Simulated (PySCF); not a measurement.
Mapped SMILES: `[CH:1]#[C:2][C@@H:3]1[CH2:4][O:5][CH2:6][C@@H:7]([F:8])[SiH2:9]1`; H(Xn) means a hydrogen on atom n. Ha(C4), Ha(C6), Ha(Si9) are cis to C2 on the ring; Hb(C4), Hb(C6), Hb(Si9) are trans to C2 on the ring.

Method: PBE0-D3(BJ)/def2-SVP geometry, shieldings: GIAO HF/pcSseg-1, in PySCF (no solvent model, one computed conformer, relativity neglected).

Scale: $^{13}$C and $^{1}$H and $^{29}$Si vs TMS; H2O for $^{17}$O; $^{19}$F against CFCl3 (reference shieldings calculated alike).

```tsv
atoms	nucleus	count	δ (ppm)
H(C1)	$^{1}$H	1	2.49
Hb(C6)	$^{1}$H	1	4.25
C2	$^{13}$C	1	83.1
C6	$^{13}$C	1	65.6
Ha(Si9)	$^{1}$H	1	?
Ha(C6)	$^{1}$H	1	2.74
Hb(Si9)	$^{1}$H	1	4.17
F8	$^{19}$F	1	-211.1
Si9	$^{29}$Si	1	?
C7	$^{13}$C	1	?
C4	$^{13}$C	1	?
C1	$^{13}$C	1	79.8
O5	$^{17}$O	1	8.8
C3	$^{13}$C	1	6.7
Ha(C4)	$^{1}$H	1	?
Hb(C4)	$^{1}$H	1	?
H(C7)	$^{1}$H	1	3.77
H(C3)	$^{1}$H	1	1.90
```

Complete the table.

Answers


- C7: 74.8 ppm, sp3 CH bonded to F and Si; deshielded by the electronegative neighbour
- C4: 64.5 ppm, sp3 CH2 bonded to O; deshielded by the electronegative neighbour
- Hb(C4): 4.07 ppm, hydrogen on an sp3 CH2 bonded to O; its carbon carries O, which withdraws density
- Ha(Si9): 3.75 ppm, hydrogen on a silicon bonded to 2 C, in a 6-membered ring
- Ha(C4): 2.80 ppm, hydrogen on an sp3 CH2 bonded to O; its carbon carries O, hence the downfield position
- Si9: -31.8 ppm, silicon bonded to 2 C, 2 H, in a 6-membered ring

Shifts are as computed. Against solution values, carbons near 30 ppm lie about -0 ppm off and those near 130 ppm about +7 ppm. Of 1309 compounds with measured shifts, 239 miss one by over three times the rms of a fit or turn the order of signals round; such compounds aren't used in these exercises. Unscaled 19F shifts against computed CFCl3 carry errors that often reach 10 to 50 ppm. Experimental scales use liquid or dissolved standards, which lie at an offset from isolated H2O (liquid H2O: subtract about 36 ppm).

The HF/pcSseg-1 NMR shielding run behind this (18 atoms in its input) took 35 s of wall time on one thread of Arm Neoverse N1, with a peak memory of 0.93 GiB. The host was shared, so the time is rough.
